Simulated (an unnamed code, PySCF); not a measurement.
Donor–acceptor adduct: BGeH5 (SMILES [BH2][GeH3]) (first 7 atoms) with H2O (SMILES O); geometry from B3LYP-D3(BJ)/def2-TZVP.
(charge 0, multiplicity 1):
```xyz
10

B      1.223     0.288     0.802
Ge    -0.619    -0.018    -0.129
H      2.033    -0.566     0.588
H      1.627     1.413     0.764
H     -0.564     0.027    -1.670
H     -1.246    -1.397     0.237
H     -1.707     1.010     0.294
O      0.941     0.081     2.477
H      0.570    -0.796     2.652
H      0.306     0.736     2.798
```

Monomers are frozen at their geometry in the pair; levels with a basis set take the counterpoise correction.

Correlated levels freeze the cores. Filled d and f shells under p-block atoms count as core. CBS(a, b) extrapolates the correlation energy as X⁻³ and adds the Hartree–Fock energy of set b.

The values were computed with the unnamed code (Gaussian orbitals); PySCF for the dispersion terms. Each number belongs to the level named beside it.

PBE/def2-TZVPPD gives -110.7 kJ/mol for the interaction energy.

Question: Where do these levels fall relative to PBE: PBE-D3(BJ)/def2-TZVPPD, r2SCAN/def2-TZVPPD, PBE0/def2-TZVPPD, wB97M-V/def2-TZVPPD, B2PLYP/def2-TZVPPD, MP2/CBS(aug-cc-pVDZ, aug-cc-pVTZ), MP2/CBS(aug-cc-pVDZ, aug-cc-pVTZ) + ΔCCSD(T)/aug-cc-pVDZ.

Answer: PBE-D3(BJ)/def2-TZVPPD -5.8; r2SCAN/def2-TZVPPD -5.2; PBE0/def2-TZVPPD -1.9; wB97M-V/def2-TZVPPD -1.1; B2PLYP/def2-TZVPPD 12.6; MP2/CBS(aug-cc-pVDZ, aug-cc-pVTZ) 2.1; MP2/CBS(aug-cc-pVDZ, aug-cc-pVTZ) + ΔCCSD(T)/aug-cc-pVDZ 7.9 kJ/mol. 3 of 7 lie above PBE; the widest gap is to B2PLYP/def2-TZVPPD.

The unnamed code is a quantum-chemistry and plane-wave program.
